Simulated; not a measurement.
Species: No71+. Configuration: [Ar] 3d10 4s2 4p1 (the NIST ground configuration). Method: scalar-relativistic Kohn-Sham, PBE, spin-unpolarised, spherical densities, point nucleus; computed with a radial shooting solver on a logarithmic mesh with Libxc functionals.

Normalised radial functions P(r) = r R(r), r in bohr:

r	3s	4p
0.001329	0.9201	0.0313
0.001703	1.0287	0.0458
0.002183	1.1308	0.0670
0.00282	1.2170	0.0988
0.003613	1.2644	0.1429
0.00463	1.2532	0.2049
0.005934	1.1548	0.2902
0.007604	0.9378	0.4036
0.009744	0.5756	0.5476
0.01249	0.0596	0.7176
0.016	-0.5794	0.8953
0.0205	-1.2462	1.0405
0.02628	-1.7635	1.0843
0.03367	-1.8889	0.9352
0.04315	-1.3951	0.5116
0.05574	-0.1773	-0.2117
0.07142	1.4007	-1.0039
0.09153	2.7474	-1.4854
0.1173	3.2215	-1.1991
0.1503	2.6550	-0.0203
0.1926	1.5440	1.4914
0.2468	0.6039	2.3308
0.3163	0.1460	1.9819
0.4053	0.0194	1.0084
0.5194	0.0012	0.2912
0.6656	0.0000	0.0425
0.8529	0.0000	0.0027
1.093	0.0000	0.0001

3s: eigenvalue -12175.0 eV, 2 radial nodes at r = 0.0128, 0.0574 bohr, <r> = 0.124 bohr, 90 % of the charge inside 0.182 bohr. 4p: eigenvalue -5393.9 eV, 2 radial nodes at r = 0.0521, 0.151 bohr, <r> = 0.259 bohr, 90 % of the charge inside 0.369 bohr.

Timing: the calculation behind this took 0.11 s of wall time on one thread (processor not recorded).
